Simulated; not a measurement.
Values are calculated unless marked as measured or tabulated.
Spin polarisation of the 7p1 shell in neutral lawrencium. Start: [Rn] 5f14 7s2 7p(up 0.5, down 0.5); electrons of 7p are moved from spin down to spin up, other shells keep equal spins. Code: a radial shooting solver on a logarithmic mesh with Libxc functionals. Model: non-relativistic Kohn-Sham, SCAN, spin-polarised, spherical densities, point nucleus; meta-GGA in the generalised Kohn-Sham scheme.

| moment (Bohr magnetons) | E - E(0) (eV) | e(7p up) (eV) | e(7p down) (eV) | 7s down minus up (eV) | 5f down minus up (eV) |
|---|---|---|---|---|---|
| 0 | 0.000 | -2.270 | -2.270 | 0.000 | 0.000 |
| 0.25 | -0.007 | -2.348 | -2.179 | 0.120 | 0.002 |
| 0.5 | -0.042 | -2.418 | -2.071 | 0.250 | 0.004 |
| 0.75 | -0.097 | -2.482 | -1.944 | 0.367 | 0.006 |

At moment 0.75 the spin-polarisation energy is -0.097 eV and the 7p exchange splitting 0.537 eV, that is 0.717 eV per Bohr magneton; E = -I m^2/4 would give I = 0.687 eV.

Run times: 4 timed runs behind this needed 0.45 to 0.54 s of wall time each, on one thread (processor not recorded).
